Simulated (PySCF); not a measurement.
## A series of derivatives of [BH3-][NH2+]C

Parent skeleton `[BH3-:1][NH2+:2][CH3:3]`; one hydrogen on atom 2 is replaced by X. Hydrogens on one atom are averaged.

PySCF 2.14 calculation with PBE0-D3(BJ)/def2-SVP structure and shielding tensors at PBE0/pcSseg-1 (GIAO); non-relativistic Hamiltonian, one averaged value for each set of equivalent atoms, a single conformation, gas phase.

Scale: 11B against BF3·OEt2; 15N vs NH3; TMS for 13C, 1H (reference shieldings calculated alike).

Parent (X = H): B1 -21.1, N2 49.3, C3 35.6, H(B1) 2.10, H(C3) 2.46 ppm. Effects are Δδ = δ(X) − δ(H), positive for deshielding.

Known members:
```json
{"X": "iPr", "B1": "+3.1", "N2": "+23.6", "C3": "-3.1", "H(B1)": "-0.03", "H(C3)": "-0.24"}
{"X": "cPr", "B1": "+2.7", "N2": "+25.4", "C3": "+7.6", "H(B1)": "+0.00", "H(C3)": "+0.01"}
{"X": "nPr", "B1": "+4.7", "N2": "+16.9", "C3": "+4.5", "H(B1)": "-0.03", "H(C3)": "-0.09"}
```

Four more derivatives gave (Δδ, ppm):
```
compound    B1     N2    C3  H(B1)  H(C3)
       1  +4.9  +22.8  +4.0  -0.01  -0.04
       2  +0.2  +31.8  +3.7  -0.29  -0.19
       3  +4.5  +17.8  +3.5  -0.05  -0.10
       4  +4.3   +5.1  +9.3  -0.05  -0.06
```

Task: Their substituents are C2H5, CH3, allyl, cBu. Which is which?

Result: 1: X = allyl ([BH3-][N@H+](C)CC=C); 2: X = cBu ([BH3-][N@H+](C)C1CCC1); 3: X = C2H5 ([BH3-][N@H+](C)CC); 4: X = CH3 ([BH3-][NH+](C)C).

Experimental scales use liquid or dissolved standards, which lie at an offset from isolated NH3 (liquid NH3: subtract about 20 ppm).

Time and hardware: 8 timed runs behind this (PBE0/pcSseg-1 NMR shielding; inputs of 11 to 21 atoms) needed 4.3 to 52 s of wall time each (median 20 s), on one thread of various Arm Neoverse processors (where recorded). Some hosts were shared, so the times are rough.
